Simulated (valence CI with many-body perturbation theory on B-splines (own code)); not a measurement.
**E1 transitions of Ts85+**

Method: relativistic CI+MBPT: four valence electrons over a frozen Dirac-Fock core [Ar] 3d10, a basis of 11 s, 11 p, 10 d, 8 f, 5 g, 2 h functions for each j, with the one-electron correlation potential Σ1, the two-electron term Σ2, the three-electron term Σ3, Breit, model QED; selected CI, second order for the rest, scaled by the run's own slope (own B-spline code, finite nucleus).

The last digits are not significant, and no measured levels were compared; by estimate large intervals hold to a few tenths of a per cent, small ones and those within an open d or f shell to about a per cent. Among the levels kept, up to 350 cm⁻¹ of a level comes from second order outside the variational space, and about a tenth of that is noise between levels of different J, which matters for small intervals. The list stops below the first excitations out of the core. The start configuration was taken from a lighter ion of the sequence.

Lines 151 to 200 of 580 in falling wavelength, among levels below 252.94 Ry, chosen from the strongest by gf and those to the six lowest levels. Wavelengths and rates use the calculated energies. Electric multipoles are in the length gauge with retardation, E1 and E2 with the static RPA response of the core. Weak lines are less certain than strong ones. Lines between different terms over intervals too small for the method are left out, as are lines whose strength nearly cancels. Where a level lies close to another of its J and parity, the split of strength between their lines is uncertain. The highest levels of a list are the least certain.

Levels are named by their leading jj configuration (3d3/2^4 stands for four electrons in 3d with j = 3/2), which in mixed levels can hold well under half, so a name can repeat and another be missing. Letters in brackets count levels of one name in rising energy.

```tsv
λ vac (nm)	Upper	Lower	A (s⁻¹)	S (a.u.)
4.114	(4s 4p1/2 4d3/2^2) J=1 [b]	(4s 4p1/2 4p3/2 4d3/2) J=1 [d]	1.14e+10	1.17e-03
4.102	(4s 4p1/2 4p3/2 4d3/2) J=2 [b]	(4s 4p1/2 4p3/2^2) J=2 [b]	7.47e+10	1.27e-02
4.096	(4s 4p1/2 4p3/2 4d3/2) J=2 [b]	(4s 4p1/2 4p3/2^2) J=1 [a]	2.13e+10	3.61e-03
4.057	(4p1/2^2 4p3/2 4d3/2) J=2	(4p1/2^2 4p3/2^2) J=2	8.44e+10	1.39e-02
4.057	(4s 4p1/2 4d3/2^2) J=3	(4s 4p1/2 4p3/2 4d3/2) J=2 [b]	3.91e+10	9.03e-03
4.051	(4s 4p1/2 4p3/2 4d3/2) J=1 [b]	(4s 4p1/2 4p3/2^2) J=1 [b]	1.39e+10	1.37e-03
4.044	(4s 4p1/2 4d3/2^2) J=2 [b]	(4s 4p1/2 4p3/2 4d3/2) J=1 [d]	1.83e+10	2.98e-03
4.041	(4s^2 4p3/2 4f5/2) J=4	(4s^2 4p3/2 4d5/2) J=3	1.58e+09	4.64e-04
4.027	(4s^2 4p1/2 4d3/2) J=2	(4s^2 4p1/2 4p3/2) J=2	7.54e+10	1.22e-02
4.007	(4s 4p1/2 4p3/2 4d3/2) J=2 [c]	(4s 4p1/2 4p3/2^2) J=1 [b]	3.05e+10	4.85e-03
4.003	(4s 4p1/2 4p3/2 4d3/2) J=1 [b]	(4s 4p1/2 4p3/2^2) J=1 [a]	5.24e+09	4.98e-04
3.995	(4s 4p1/2 4p3/2 4d3/2) J=1 [a]	(4s 4p1/2 4p3/2^2) J=2 [a]	6.26e+10	5.91e-03
3.994	(4s 4p1/2 4p3/2 4d3/2) J=1 [c]	(4s 4p1/2 4p3/2^2) J=1 [b]	5.90e+10	5.56e-03
3.983	(4s 4p1/2 4p3/2 4d3/2) J=2 [a]	(4s 4p1/2 4p3/2^2) J=2 [a]	2.05e+10	3.19e-03
3.961	(4s 4p1/2 4p3/2 4d3/2) J=2 [c]	(4s 4p1/2 4p3/2^2) J=1 [a]	4.04e+09	6.19e-04
3.953	(4s 4p1/2 4p3/2 4d3/2) J=1 [c]	(4s 4p1/2 4p3/2^2) J=2 [b]	5.03e+10	4.60e-03
3.950	(4s 4p1/2 4p3/2 4d3/2) J=3 [c]	(4s 4p1/2 4p3/2^2) J=2 [b]	1.45e+10	3.09e-03
3.939	(4s^2 4p1/2 4d3/2) J=2	(4s^2 4p1/2 4p3/2) J=1	4.94e+09	7.46e-04
3.932	(4s 4p1/2 4p3/2 4d3/2) J=4	(4s 4p1/2 4p3/2^2) J=3	2.59e+10	7.01e-03
3.915	(4s 4p1/2 4d3/2^2) J=0	(4s 4p1/2 4p3/2 4d3/2) J=1 [b]	2.73e+10	8.08e-04
3.912	(4s 4p1/2^2 4f5/2) J=2	(4s 4p1/2^2 4d5/2) J=2	2.89e+10	4.27e-03
3.912	(4s 4p1/2 4p3/2 4d3/2) J=3 [a]	(4s 4p1/2 4p3/2^2) J=2 [a]	5.21e+09	1.08e-03
3.908	(4s 4p1/2^2 4d3/2) J=1	(4s 4p1/2^2 4p3/2) J=2	2.33e+10	2.06e-03
3.906	(4p1/2^2 4p3/2 4d3/2) J=1	(4p1/2^2 4p3/2^2) J=2	1.05e+11	9.24e-03
3.898	(4s^2 4p3/2 4f5/2) J=1	(4s^2 4p3/2 4d5/2) J=1	2.12e+10	1.86e-03
3.892	(4s 4p1/2 4d3/2^2) J=3	(4s 4p1/2 4p3/2 4d3/2) J=4	2.73e+10	5.57e-03
3.891	(4p1/2^2 4p3/2 4d3/2) J=3	(4p1/2^2 4p3/2^2) J=2	2.44e+10	4.96e-03
3.886	(4s^2 4p3/2 4d3/2) J=1	(4s^2 4p3/2^2) J=0	2.48e+10	2.15e-03
3.867	(4s 4p1/2^2 4f5/2) J=3	(4s 4p1/2^2 4d5/2) J=2	1.64e+09	3.27e-04
3.859	(4s^2 4d3/2 4d5/2) J=2	(4s^2 4p3/2 4d5/2) J=1	1.28e+10	1.81e-03
3.850	(4s 4p1/2 4d3/2^2) J=2 [a]	(4s 4p1/2 4p3/2 4d3/2) J=2 [a]	5.49e+10	7.74e-03
3.839	(4s 4p1/2 4d3/2^2) J=2 [a]	(4s 4p1/2 4p3/2 4d3/2) J=1 [a]	2.55e+10	3.55e-03
3.831	(4s 4p1/2 4d3/2^2) J=1 [a]	(4s 4p1/2 4p3/2 4d3/2) J=1 [c]	8.83e+10	7.35e-03
3.829	(4s^2 4p1/2 4f5/2) J=3	(4s^2 4p1/2 4d5/2) J=3	2.72e+10	5.28e-03
3.823	(4s^2 4p3/2 4f5/2) J=3	(4s^2 4p3/2 4d5/2) J=2	1.97e+10	3.80e-03
3.819	(4s 4p1/2 4d3/2^2) J=1 [a]	(4s 4p1/2 4p3/2 4d3/2) J=2 [c]	2.55e+10	2.10e-03
3.816	(4s^2 4d3/2 4d5/2) J=3	(4s^2 4p3/2 4d5/2) J=3	2.14e+10	4.10e-03
3.809	(4s 4p1/2^2 4d3/2) J=2	(4s 4p1/2^2 4p3/2) J=2	8.56e+10	1.17e-02
3.806	(4s 4p1/2 4d3/2^2) J=1 [b]	(4s 4p1/2 4p3/2 4d3/2) J=1 [c]	8.68e+09	7.09e-04
3.794	(4s 4p1/2 4d3/2^2) J=1 [b]	(4s 4p1/2 4p3/2 4d3/2) J=2 [c]	2.13e+10	1.72e-03
3.777	(4s 4p1/2 4p3/2 4d3/2) J=2 [b]	(4s 4p1/2 4p3/2^2) J=3	4.21e+09	5.60e-04
3.775	(4s^2 4d3/2 4d5/2) J=2	(4s^2 4p3/2 4d5/2) J=3	2.96e+10	3.93e-03
3.771	(4s^2 4d3/2^2) J=2	(4s^2 4p3/2 4d3/2) J=1	3.37e+10	4.46e-03
3.756	(4s 4p1/2 4d3/2^2) J=1 [b]	(4s 4p1/2 4p3/2 4d3/2) J=1 [b]	5.79e+09	4.54e-04
3.753	(4s^2 4d3/2^2) J=2	(4s^2 4p3/2 4d3/2) J=3	2.01e+10	2.62e-03
3.748	(4s 4p1/2 4d3/2^2) J=2 [b]	(4s 4p1/2 4p3/2 4d3/2) J=3 [c]	4.20e+10	5.45e-03
3.745	(4s 4p1/2 4d3/2^2) J=2 [b]	(4s 4p1/2 4p3/2 4d3/2) J=1 [c]	2.79e+10	3.61e-03
3.738	(4s^2 4p3/2 4d3/2) J=2	(4s^2 4p3/2^2) J=2	2.98e+10	3.84e-03
3.734	(4s 4p1/2^2 4f5/2) J=2	(4s 4p1/2^2 4d5/2) J=3	3.86e+09	4.96e-04
3.733	(4s 4p1/2 4d3/2^2) J=2 [b]	(4s 4p1/2 4p3/2 4d3/2) J=2 [c]	3.45e+10	4.43e-03
```

Cost: the calculation behind this took 70 s of wall time on one thread of AMD EPYC 9R45 (Zen 5). The host was shared with other jobs.
